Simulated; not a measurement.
Results of a calculation; reference values are marked as such.
I II, configuration [Kr] 4d10 5s2 5p4.

Level of theory: Dirac Kohn-Sham, revPBE, spin-unpolarised, spherical densities, point nucleus; open shells are shared between the two j in proportion to 2j + 1 (a radial shooting solver on a logarithmic mesh with Libxc functionals).

Energy parts (eV):
total: -193714.162
kinetic: 205338.336
electron-nucleus: -470309.616
Hartree: 76197.508
exchange-correlation: -4940.390

Orbitals (lengths in bohr, moments of r in powers of bohr; <r^-3> diverges for s and p1/2; r(max) is where P^2 peaks; r(90%) holds 90 % of the orbital's charge):
orbital     occ.  eigenvalue (eV)   r(max)  r(90%)  <r^-3>   <1/r>
1s1/2          2        -32971.66  0.01753  0.0490       -   56.85
2s1/2          2        -5100.585  0.09924   0.181       -   13.27
2p1/2          2        -4785.613  0.07614   0.162       -   13.25
2p3/2          4        -4486.899  0.08093   0.169    5230   12.22
3s1/2          2        -1037.176   0.2858   0.461       -   4.731
3p1/2          2        -907.0584   0.2723   0.457       -   4.641
3p3/2          4        -850.8366   0.2829   0.473    1006   4.387
3d3/2          4        -621.8583   0.2300   0.450   160.9   4.241
3d5/2          6        -610.0370   0.2331   0.455   148.8   4.176
4s1/2          2        -189.9929   0.6810    1.07       -   1.900
4p1/2          2        -144.6021   0.6990    1.13       -   1.790
4p3/2          4        -133.6688   0.7232    1.17   195.9   1.708
4d3/2          4         -60.7497   0.7735    1.39   23.87   1.455
4d5/2          6         -59.0349   0.7820    1.41   21.86   1.435
5s1/2          2         -26.1690    1.694    2.79       -  0.6789
5p1/2    1.33333         -16.0873    1.931    3.34       -  0.5719
5p3/2    2.66667         -14.9502    2.010    3.48   20.21  0.5460

The highest occupied level is 5p3/2 at -14.950 eV. Summed over all electrons, <r^2> = 50.37 bohr^2, which gives a Langevin (diamagnetic) susceptibility term of -39.9 x 10^-6 cm^3/mol. For comparison, the ionisation energy in NIST's Atomic Spectra Database is 19.131 eV (measured). In exact Kohn-Sham theory the highest level is minus the ionisation energy, but local and semilocal functionals leave it too shallow, through self-interaction and a potential that decays too fast; potentials with the right tail come closer. The density falls to 0.001 e/bohr^3 at r = 4.19 bohr.

Beside tabulated values, note that spin-unpolarised runs miss the spin-polarisation part of the exchange energy of open shells.

The calculation behind this took 0.19 s of wall time on one thread of Arm Neoverse N1. The host was shared, so the time is rough.
